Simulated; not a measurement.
Trial structure: [BH3]+, start shape: pyramidal, angles summing to 284°.

```xyz
4

B      0.0000     0.0000     0.4592
H      0.9799     0.0000    -0.1531
H     -0.4899     0.8486    -0.1531
H     -0.4899    -0.8486    -0.1531
```
Charge +1, spin multiplicity 2.

Describe the outcome of relaxing it with frozen-core CCSD(T)/def2-TZVP, unrestricted as run.

After 9 energy evaluations the energy has fallen by 2.90 eV and the intended bonds are there, in a shape that is planar with angles of 69°, 145° and 145°. The end point (C2v): minimum.

Final geometry:
```xyz
4

B     -0.1149     0.1989     0.0171
H      1.0359    -0.3427    -0.0623
H     -0.6994     1.2125     0.1045
H     -0.2216    -1.0686    -0.0594
```

At the end point <S²> of the reference = 0.76. Bonds are judged by distance (1.2 times the sum of covalent radii, 1.32 for bridging hydrogen, 1.5 where pieces are held stiffly; atoms across a flat four-ring of two O, N, S or halogen bridges, and doubly bridged s-block atoms, are not joined).
